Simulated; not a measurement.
A CCSD(T) single point on C3H5FZn, SMILES `C/C(F)=[CH]\[ZnH]`.

```yaml
crystal:
  periodic: [false, false, false]
  atoms:
    - {symbol: C, position_ang: [0.641557, -0.724207, 0.962499]}
    - {symbol: C, position_ang: [-0.412753, -0.730426, -0.082743]}
    - {symbol: F, position_ang: [-1.015870, -1.944519, -0.119951]}
    - {symbol: C, position_ang: [-0.801426, 0.228674, -0.913253]}
    - {symbol: Zn, position_ang: [-0.035621, 1.983533, -0.963599]}
    - {symbol: H, position_ang: [1.145008, 0.241153, 1.013655]}
    - {symbol: H, position_ang: [0.206701, -0.945919, 1.941034]}
    - {symbol: H, position_ang: [1.385823, -1.497983, 0.754891]}
    - {symbol: H, position_ang: [-1.609455, -0.053329, -1.585838]}
    - {symbol: H, position_ang: [0.579038, 3.391923, -1.003595]}
basis:
  gaussian: {orbitals: def2-TZVPP}
correlation: {method: ccsd_t, frozen_orbitals: {C: 1, F: 1, H: 0, Zn: 9}}
```

```sh
$ dft run in.yaml --threads 4 --pin off --events-out ev --progress --plain --max-ram 10444MiB
```

The program prints (abridged):

```
Functional definition: HF
1619 factors; integrals over basis functions are off by at most 9.5e-4 eV
mean field evaluation 1: about -54250.0396 eV, gradient 3.7e1 eV
mean field evaluation 2: about -54250.4033 eV, gradient 3.7e1 eV
mean field evaluation 4: about -54253.9642 eV, gradient 7.2e0 eV
mean field evaluation 8: about -54254.0447 eV, gradient 6.0e-1 eV
mean field -54254.04588645 eV, -1993.7994116139 hartree, gradient 2.2e-6 eV, S^2 0.000000; 0 other end points of the search recorded, 0 dependent functions left out
13 core orbitals not correlated: weight in the atoms' cores, before any rotation towards them, 1.000 or more for the frozen orbitals, at most 0.000 for the correlated occupied ones
reference -54254.04588645 eV, -1993.7994116139 hartree; 18, 18 occupied and 227, 227 virtual orbitals, 1619 factors
second order -34.21892325 eV of doubles, -0.00000000 eV of singles
cycle   1  -32.55125756 eV  change     1.7e0 eV  update   1.4e-1
cycle   2  -33.48133076 eV  change   -9.3e-1 eV  update   5.5e-2
cycle   3  -33.69537318 eV  change   -2.1e-1 eV  update   2.3e-2
cycle   4  -33.67028508 eV  change    2.5e-2 eV  update   6.9e-3
cycle   5  -33.66095445 eV  change    9.3e-3 eV  update   2.6e-3
cycle   6  -33.66359174 eV  change   -2.6e-3 eV  update   8.9e-4
cycle   7  -33.66376091 eV  change   -1.7e-4 eV  update   3.1e-4
cycle   8  -33.66336804 eV  change    3.9e-4 eV  update   1.1e-4
cycle   9  -33.66339423 eV  change   -2.6e-5 eV  update   3.8e-5
cycle  10  -33.66345532 eV  change   -6.1e-5 eV  update   1.4e-5
cycle  11  -33.66342126 eV  change    3.4e-5 eV  update   6.3e-6
perturbative correction -1.25513247 eV, -0.0461252673 hartree
Total energy: -54288.96444017 eV, -1995.0826447947 hartree
```

Run time 4.8 min (4 threads of an Arm Neoverse V1 on a shared host); peak host memory 6.2 GiB.

MP2 recovers 98.0 % of the CCSD(T) correlation energy and the triples give 3.6 %; T1 = 0.0141.
